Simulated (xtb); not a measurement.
The multiplicity was assumed; other spin states weren't computed.

Level of theory: GFN2-xTB run with xtb.

```
xtb start.xyz --ohess tight --gfn 2 --chrg 0 --uhf 0 --iterations 400

# start.xyz
18

Zr    -0.001000     0.000700     1.225700
C      1.867800     0.001100    -0.244800
C      1.319600     1.321100    -0.249600
C     -0.000500     1.867200    -0.250400
C     -1.320800     1.319300    -0.248700
C     -1.866600    -0.001300    -0.249200
C     -1.319000    -1.321400    -0.248900
C      0.001800    -1.867600    -0.250700
C      1.321400    -1.320100    -0.245300
H      2.958700     0.001900    -0.268000
H      2.091400     2.092400    -0.275700
H     -0.002400     2.958300    -0.277000
H     -2.092300     2.090500    -0.274400
H     -2.957800    -0.002400    -0.273700
H     -2.089800    -2.093400    -0.275700
H      0.002000    -2.958700    -0.277700
H      2.093900    -2.090900    -0.268800
O     -0.006500     0.003300     2.952900
```

Output:

```
[...]
        33                         -0.1213218              -3.3013
        34                          0.0415787               1.1314
        35                          0.0716037               1.9484
        36                          0.0716091               1.9486
       ...                                ...                  ...
        53                          1.2873331              35.0301
      -------------------------------------------------------------
                  HL-Gap            0.0901294 Eh            2.4525 eV
             Fermi-level           -0.2988158 Eh           -8.1312 eV

     #   Z          covCN         q      C6AA      α(0)
     1  40 Zr       6.946     0.964   138.465    17.681
     2   6 C        3.665    -0.090    22.499     6.803
     3   6 C        3.665    -0.090    22.499     6.803
     4   6 C        3.665    -0.090    22.500     6.803
     5   6 C        3.665    -0.090    22.499     6.803
     6   6 C        3.665    -0.090    22.498     6.803
     7   6 C        3.665    -0.090    22.500     6.803
     8   6 C        3.665    -0.090    22.499     6.803
     9   6 C        3.665    -0.090    22.499     6.803
    10   1 H        0.924     0.052     2.297     2.370
    11   1 H        0.924     0.052     2.298     2.371
    12   1 H        0.924     0.052     2.298     2.371
    13   1 H        0.924     0.052     2.297     2.370
    14   1 H        0.924     0.052     2.297     2.370
    15   1 H        0.924     0.052     2.298     2.371
    16   1 H        0.924     0.052     2.298     2.371
    17   1 H        0.924     0.052     2.297     2.370
    18   8 O        0.702    -0.660    27.723     7.055

 Mol. C6AA /au·bohr⁶  :       4491.046806
 Mol. C8AA /au·bohr⁸  :     177257.486368
 Mol. α(0) /au        :         98.123403

Wiberg/Mayer (AO) data.
largest (>0.10) Wiberg bond orders for each atom

 ---------------------------------------------------------------------------
     #   Z sym  total        # sym  WBO       # sym  WBO       # sym  WBO
 ---------------------------------------------------------------------------
     1  40 Zr   4.630 --    18 O    2.053     2 C    0.295     6 C    0.295
                             5 C    0.295     9 C    0.295     7 C    0.295
                             3 C    0.295     4 C    0.294     8 C    0.294
     2   6 C    3.965 --     3 C    1.229     9 C    1.229    10 H    0.939
                             1 Zr   0.295
     3   6 C    3.965 --     4 C    1.230     2 C    1.229    11 H    0.940
                             1 Zr   0.295
     4   6 C    3.965 --     3 C    1.230     5 C    1.230    12 H    0.940
                             1 Zr   0.294
     5   6 C    3.965 --     4 C    1.230     6 C    1.229    13 H    0.939
                             1 Zr   0.295
     6   6 C    3.965 --     7 C    1.229     5 C    1.229    14 H    0.939
                             1 Zr   0.295
     7   6 C    3.965 --     8 C    1.230     6 C    1.229    15 H    0.940
                             1 Zr   0.295
     8   6 C    3.965 --     7 C    1.230     9 C    1.230    16 H    0.940
                             1 Zr   0.294
     9   6 C    3.965 --     8 C    1.230     2 C    1.229    17 H    0.939
                             1 Zr   0.295
    10   1 H    0.997 --     2 C    0.939
    11   1 H    0.997 --     3 C    0.940
    12   1 H    0.997 --     4 C    0.940
    13   1 H    0.997 --     5 C    0.939
    14   1 H    0.997 --     6 C    0.939
    15   1 H    0.997 --     7 C    0.940
    16   1 H    0.997 --     8 C    0.940
    17   1 H    0.997 --     9 C    0.939
    18   8 O    2.190 --     1 Zr   2.053
 ---------------------------------------------------------------------------

Topologies differ in total number of bonds
Writing topology from bond orders to xtbtopo.mol

molecular dipole:
                 x           y           z       tot (Debye)
 q only:        0.002      -0.001      -1.325
   full:        0.002      -0.001      -1.263       3.209
molecular quadrupole (traceless):
                xx          xy          yy          xz          yz          zz
 q only:        8.717      -0.002       8.709       0.033      -0.014     -17.427
  q+dip:       11.003      -0.003      10.991       0.042      -0.018     -21.994
   full:       11.365       0.001      11.367       0.044      -0.019     -22.732

           -------------------------------------------------
          |                Geometry Summary                 |
           -------------------------------------------------

      molecular mass/u    :      211.3724597
   center of mass at/Å    :       -0.0006644       0.0002624       0.6295629
  moments of inertia/u·Å² :        0.4023070E+03   0.4023114E+03   0.4054011E+03
rotational constants/cm⁻¹ :        0.4190241E-01   0.4190195E-01   0.4158260E-01

 * 25 selected distances

     #   Z          #   Z                                           value/Å
     1  40 Zr       2   6 C                                       2.3784475
     1  40 Zr       3   6 C                                       2.3796158
     2   6 C        3   6 C                                       1.4288040
     1  40 Zr       4   6 C                                       2.3797877
     3   6 C        4   6 C                                       1.4286520
     1  40 Zr       5   6 C                                       2.3786638
     4   6 C        5   6 C                                       1.4288161
     1  40 Zr       6   6 C                                       2.3785539
     5   6 C        6   6 C                                       1.4288731
     1  40 Zr       7   6 C                                       2.3793367
     6   6 C        7   6 C                                       1.4288376
     1  40 Zr       8   6 C                                       2.3798931 (max)
     7   6 C        8   6 C                                       1.4286985
     1  40 Zr       9   6 C                                       2.3786690
     2   6 C        9   6 C                                       1.4289195
     8   6 C        9   6 C                                       1.4287227
     2   6 C       10   1 H                                       1.0913577
     3   6 C       11   1 H                                       1.0913197
     4   6 C       12   1 H                                       1.0913038 (min)
     5   6 C       13   1 H                                       1.0913634
     6   6 C       14   1 H                                       1.0913321
     7   6 C       15   1 H                                       1.0913356
     8   6 C       16   1 H                                       1.0913061
     9   6 C       17   1 H                                       1.0913180
     1  40 Zr      18   8 O                                       1.7276480

 * 4 distinct bonds (by element types)

   Z      Z             #   av. dist./Å        max./Å        min./Å
   1 H    6 C           8     1.0913295     1.0913634     1.0913038
   6 C    6 C           8     1.4287904     1.4289195     1.4286520
   6 C   40 Zr          8     2.3791210     2.3798931     2.3784475
   8 O   40 Zr          1     1.7276480     1.7276480     1.7276480

           -------------------------------------------------
          |               Frequency Printout                |
           -------------------------------------------------
 projected vibrational frequencies (cm⁻¹)
eigval :       -0.00     0.00     0.00     0.00     0.00     0.00
eigval :       90.84    91.06   123.38   123.50   244.26   261.47
eigval :      262.21   343.46   343.49   392.81   393.01   446.04
eigval :      655.92   721.12   721.13   724.81   724.99   769.51
eigval :      772.28   772.36   816.61   816.64   853.99   896.79
eigval :      901.32   901.46   916.72  1161.61  1161.85  1315.17
eigval :     1315.32  1351.30  1361.90  1403.08  1403.14  1403.49
eigval :     1403.59  1453.17  1453.26  1487.53  2950.79  2954.15
eigval :     2954.36  2966.08  2966.35  2983.18  2983.41  2990.75
 reduced masses (amu)
   1: 11.39   2: 44.45   3: 39.82   4: 19.02   5: 23.90   6: 46.00   7: 23.64   8: 23.64
   9:  9.44  10:  9.44  11: 43.09  12: 40.15  13: 40.16  14: 11.34  15: 11.34  16: 10.61
  17: 10.61  18: 11.10  19:  2.42  20: 10.75  21: 10.75  22:  3.13  23:  3.13  24: 11.19
  25:  3.60  26:  3.59  27:  2.74  28:  2.74  29:  3.54  30: 28.62  31:  9.39  32:  9.39
  33:  9.67  34:  6.68  35:  6.67  36:  5.63  37:  5.63  38:  1.03  39:  2.92  40:  4.01
  41:  4.06  42:  7.44  43:  7.45  44:  6.21  45:  6.21  46: 11.99  47:  1.73  48:  1.75
  49:  1.75  50:  1.80  51:  1.80  52:  1.84  53:  1.84  54:  1.85
 IR intensities (km·mol⁻¹)
   1:  1.45   2:  0.19   3:  0.28   4:  1.11   5:  0.66   6:  0.01   7: 65.10   8: 65.26
   9:  0.00  10:  0.00  11: 15.49  12:  8.66  13:  8.55  14:  0.00  15:  0.00  16:  0.00
  17:  0.00  18:  0.00  19: 51.37  20:  0.00  21:  0.01  22:  1.87  23:  1.91  24:  4.42
  25:  0.00  26:  0.00  27:  0.00  28:  0.00  29:  0.00  30:132.57  31: 27.83  32: 27.83
  33:  0.00  34:  0.00  35:  0.00  36:  0.01  37:  0.01  38:  0.00  39:  0.00  40: 15.27
  41: 15.05  42:  0.47  43:  0.43  44:  0.00  45:  0.00  46:  0.00  47:  0.00  48:  0.00
  49:  0.01  50:  0.00  51:  0.00  52: 86.18  53: 86.30  54:  0.09
 Raman intensities (Ä⁴*amu⁻¹)
   1:  0.00   2:  0.00   3:  0.00   4:  0.00   5:  0.00   6:  0.00   7:  0.00   8:  0.00
   9:  0.00  10:  0.00  11:  0.00  12:  0.00  13:  0.00  14:  0.00  15:  0.00  16:  0.00
  17:  0.00  18:  0.00  19:  0.00  20:  0.00  21:  0.00  22:  0.00  23:  0.00  24:  0.00
  25:  0.00  26:  0.00  27:  0.00  28:  0.00  29:  0.00  30:  0.00  31:  0.00  32:  0.00
Molecule has the following symmetry elements: (C8) (C4) (C2) 8*(sigma)
It seems to be the C8v point group
  33:  0.00  34:  0.00  35:  0.00  36:  0.00  37:  0.00  38:  0.00  39:  0.00  40:  0.00
  41:  0.00  42:  0.00  43:  0.00  44:  0.00  45:  0.00  46:  0.00  47:  0.00  48:  0.00
  49:  0.00  50:  0.00  51:  0.00  52:  0.00  53:  0.00  54:  0.00
 output can be read by thermo (or use thermo option).
 writing <g98.out> molden fake output.
 recommended (thermochemical) frequency scaling factor: 1.0
           -------------------------------------------------
          |             Thermodynamic Functions             |
           -------------------------------------------------

c8v symmetry found (for desy threshold:  0.10E+00) used in thermo

          ...................................................
          :                      SETUP                      :
          :.................................................:
          :  # frequencies                          48      :
          :  # imaginary freq.                       0      :
          :  linear?                             false      :
          :  only rotor calc.                    false      :
          :  symmetry                              c8v      :
          :  rotational number                       8      :
          :  scaling factor                  1.0000000      :
          :  rotor cutoff                   50.0000000 cm⁻¹ :
          :  imag. cutoff                  -20.0000000 cm⁻¹ :
          :.................................................:

    mode    ω/cm⁻¹     T·S(HO)/kcal·mol⁻¹    T·S(FR)/kcal·mol⁻¹   T·S(vib)
   ------------------------------------------------------------------------
       1     90.84    -1.08581 ( 91.59%)    -0.87953 (  8.41%)    -1.06847
       2     91.06    -1.08442 ( 91.67%)    -0.87882 (  8.33%)    -1.06729
       3    123.38    -0.90837 ( 97.37%)    -0.78886 (  2.63%)    -0.90523
       4    123.50    -0.90781 ( 97.38%)    -0.78858 (  2.62%)    -0.90469
       5    244.26    -0.52822 ( 99.82%)    -0.58660 (  0.18%)    -0.52832
       6    261.47    -0.49252 ( 99.87%)    -0.56643 (  0.13%)    -0.49262
       7    262.21    -0.49106 ( 99.87%)    -0.56560 (  0.13%)    -0.49116
   ------------------------------------------------------------------------

   temp. (K)  partition function   enthalpy   heat capacity  entropy
                                   cal/mol     cal/K/mol   cal/K/mol   J/K/mol
 298.15  VIB   382.                 4589.720     31.944     27.073
         ROT  0.773E+05              888.752      2.981     25.350
         INT  0.295E+08             5478.472     34.925     52.422
         TR   0.297E+28             1481.254      4.968     41.930
         TOT                        6959.7258    39.8930    94.3521   394.7692

       T/K    H(0)-H(T)+PV         H(T)/Eh          T*S/Eh         G(T)/Eh
   ------------------------------------------------------------------------
    298.15    0.110910E-01    0.139818E+00    0.448297E-01    0.949884E-01
   ------------------------------------------------------------------------

         :::::::::::::::::::::::::::::::::::::::::::::::::::::
         ::                  THERMODYNAMIC                  ::
         :::::::::::::::::::::::::::::::::::::::::::::::::::::
         :: total free energy         -26.662062451852 Eh   ::
         ::.................................................::
         :: total energy              -26.757050876635 Eh   ::
         :: zero point energy           0.128727125671 Eh   ::
         :: G(RRHO) w/o ZPVE           -0.033738700887 Eh   ::
         :: G(RRHO) contrib.            0.094988424783 Eh   ::
         :::::::::::::::::::::::::::::::::::::::::::::::::::::

optimized geometry written to: xtbopt.xyz

           -------------------------------------------------
          | TOTAL ENERGY              -26.757050876635 Eh   |
          | TOTAL ENTHALPY            -26.617232721941 Eh   |
          | TOTAL FREE ENERGY         -26.662062451852 Eh   |
          | GRADIENT NORM               0.000133358596 Eh/α |
          | HOMO-LUMO GAP               2.452547029955 eV   |
           -------------------------------------------------

------------------------------------------------------------------------
```

Cost: roughly 0.9 core-seconds.
